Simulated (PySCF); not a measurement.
A species of formula C3H9N3Si2 has this rotational fingerprint, computed with PBE0/def2-SVPD in PySCF (dipole) on a GFN2-xTB geometry, gas phase:

```
Rotational constants : A = 3319, B = 672.9, C = 609.3 MHz
Dipole components    : |μa| = 6.81 D, |μb| = 1.23 D, |μc| = 0.07 D
Inertial defect      : -73.93 u·Å²
κ                    : -0.95
```

Question: Which structure is it? (One computed conformer of each.)
A. `[CH2:1]=[N:2][Si@@:3]([CH3:4])([NH2:5])[SiH2:6][C:7]#[N:8]` with C1–N2–Si3–C4 117°, N2–Si3–N5–H 59° and -75°, N2–Si3–Si6–C7 34°
B. `[CH2:1]=[N:2][Si@H:3]([C:4]#[N:5])[N:6]([CH3:7])[SiH3:8]` with C1–N2–Si3–C4 -120°, N2–Si3–N6–C7 160°
C. `[N:1]#[C:2][C@@H:3]1[CH2:4][Si@H:5]1[SiH:6]([NH2:7])[NH2:8]` with C4–Si5–Si6–N7 -38°, Si5–Si6–N7–H -47° and 173°, Si5–Si6–N8–H 165° and -56°
D. `[CH2:1]=[CH:2][N:3]([SiH3:4])[Si@H:5]([NH2:6])[C:7]#[N:8]` with C1–C2–N3–Si4 7°, C2–N3–Si5–N6 97°, N3–Si5–N6–H 67° and -80°
E. `[SiH3:1][CH2:2][SiH2:3][c:4]1[n:5][cH:6][n:7][nH:8]1` with Si1–C2–Si3–C4 -63°, C2–Si3–C4–N5 -18°

Answer: C. It is N#C[C@@H]1C[Si@H]1[SiH](N)N, a near-prolate asymmetric top, point group C1. The candidates at the same level (rigid rotor, commonest isotopes):

```tsv
SMILES	A (MHz)	B (MHz)	C (MHz)	μa (D)	μb (D)	μc (D)	Δ (u·Å²)	point group	rotor
N#C[C@@H]1C[Si@H]1[SiH](N)N	3319	672.9	609.3	6.81	1.23	0.07	-73.93	C1	near-prolate asymmetric top
C=CN([SiH3])[Si@H](N)C#N	1965	1027	763.8	2.72	2.88	1.21	-87.66	C1	asymmetric top
[SiH3]C[SiH2]c1ncn[nH]1	2635	844.9	709.5	0.85	2.08	0.53	-77.67	C1	asymmetric top
C=N[Si@H](C#N)N(C)[SiH3]	1599	1204	788.1	2.25	2.87	2.35	-94.58	C1	asymmetric top
C=N[Si@@](C)(N)[SiH2]C#N	1784	1014	829.2	3.40	0.89	1.10	-172.35	C1	asymmetric top
```

`C=CN([SiH3])[Si@H](N)C#N` has B 53 % too high; `[SiH3]C[SiH2]c1ncn[nH]1` has B 26 % too high; `C=N[Si@@](C)(N)[SiH2]C#N` has B 51 % too high; `C=N[Si@H](C#N)N(C)[SiH3]` has B 79 % too high. No structure here is proved a minimum.

Cost: 5 timed runs behind this (TDDFT PBE0/def2-SVPD; inputs of 17 atoms) took 93 s to 2.1 min of wall time each (median 1.9 min), on one thread of Arm Neoverse N1 or Intel Xeon at 2.5 GHz. The hosts were shared, so the times are rough.
